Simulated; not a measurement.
All-electron atom: Md52+ in [Kr] 4d10 4f3 (the NIST ground configuration). All-electron calculation, scalar-relativistic Kohn-Sham, exchange-only LDA, spin-polarised, spherical densities, point nucleus; open shells are filled with parallel spins first (spin-orbit coupling, left out, can overturn this in heavy ions). Program: a radial shooting solver on a logarithmic mesh with Libxc functionals.

Normalised radial functions P(r) = r R(r), r in bohr:

```
   r/bohr * 4p up, o 4p down, + 4f up (the largest magnitude, 2.24, reaches the edge; | marks zero, & curves that meet)
 0.001013                             &
 0.001142                             &
 0.001287                             &
 0.001452                             &
 0.001637                             &
 0.001845                             +&
 0.002081                             +&
 0.002346                             +&
 0.002645                             +&
 0.002982                             +&
 0.003336                             +&
 0.003761                             + &
  0.00424                             + &
 0.004781                             + &
  0.00539                             +  &
 0.006078                             +  &
 0.006853                             +   &
 0.007726                             +   &
 0.008711                             +    &
 0.009822                             +     &
  0.01107                             +      &
  0.01239                             +       &
  0.01397                             +        &
  0.01575                             +         &
  0.01775                             +         &
  0.02002                             +          &
  0.02257                             +           &
  0.02545                             +           &
  0.02869                             +           &
  0.03235                             |+         &
  0.03648                             |+       o*
   0.0408                             |+     &
    0.046                             | +  &
  0.05186                             |&+
  0.05848                          &  |  +
  0.06593                     &       |   +
  0.07434                 &           |     +
  0.08382              &              |      +
   0.0945            &                |         +
   0.1066             &               |           +
   0.1201               &             |              +
   0.1355                    &        |                 +
   0.1515                           & |                   +
   0.1708                             |     &                +
   0.1926                             |             &          +
   0.2172                             |                    &   +
   0.2448                             |                        +&
   0.2761                             |                       +  &
   0.3113                             |                    +   &
   0.3509                             |                 +   &
   0.3957                             |             + &
   0.4461                             |         +&
    0.499                             |      &
   0.5626                             |   &
   0.6344                             | &
   0.7153                             |&
   0.8064                             &
   0.9093                             &
```

4p up: eigenvalue -3710.8 eV, 2 radial nodes at r = 0.0533, 0.156 bohr, <r> = 0.281 bohr, 90 % of the charge inside 0.403 bohr. 4p down: eigenvalue -3703.0 eV, 2 radial nodes at r = 0.0533, 0.156 bohr, <r> = 0.282 bohr, 90 % of the charge inside 0.403 bohr. 4f up: eigenvalue -2865.6 eV, 0 radial nodes, <r> = 0.261 bohr, 90 % of the charge inside 0.388 bohr.

Time and hardware: the calculation behind this took 0.22 s (wall time) on one thread (processor not recorded).
